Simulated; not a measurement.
`CC[SiH2][AlH2]` + `FBO[SiH3]` → `CC[SiH](F)[AlH2]` + `BO[SiH3]`  (redistribution)

Computed with an electronic-structure code on PBE0-D4/def2-TZVP structures; ΔE is electronic, products minus reactants. CBS: MP2 limit from def2 TZ/QZ plus the TZ coupled-cluster correction, frozen cores. Functionals use def2-TZVPP. One conformer a species, not always the lowest.

```json
{"species": "`CC[SiH2][AlH2]`", "PBE0-D4 energy (Eh)": "-613.23972"}
{"species": "`FBO[SiH3]`", "PBE0-D4 energy (Eh)": "-491.71521"}
{"species": "`CC[SiH](F)[AlH2]`", "PBE0-D4 energy (Eh)": "-712.50195"}
{"species": "`BO[SiH3]`", "PBE0-D4 energy (Eh)": "-392.43747"}
```

Problem. Work out ΔE.

Solution. ΔE = (-712.50195) + (-392.43747) − (-613.23972) − (-491.71521) = 0.01551 Eh = +0.42 eV. CCSD(T)/CBS gives +0.33 eV.

Largest T1 diagnostic among the species: 0.013.

In def2-TZVPP, CCSD(T) changes the Hartree–Fock value by +0.06 eV (the triples alone add +0.01 eV) and MP2 changes it by +0.03 eV.

Wall-clock times of runs on species here: PBE0-D4/def2-TZVP vibrational analysis (2 runs), 25 s to 2.2 min each. They ran on 2 to 4 threads of AMD EPYC 7R13 or Arm Neoverse V2. Shared hosts; development build.
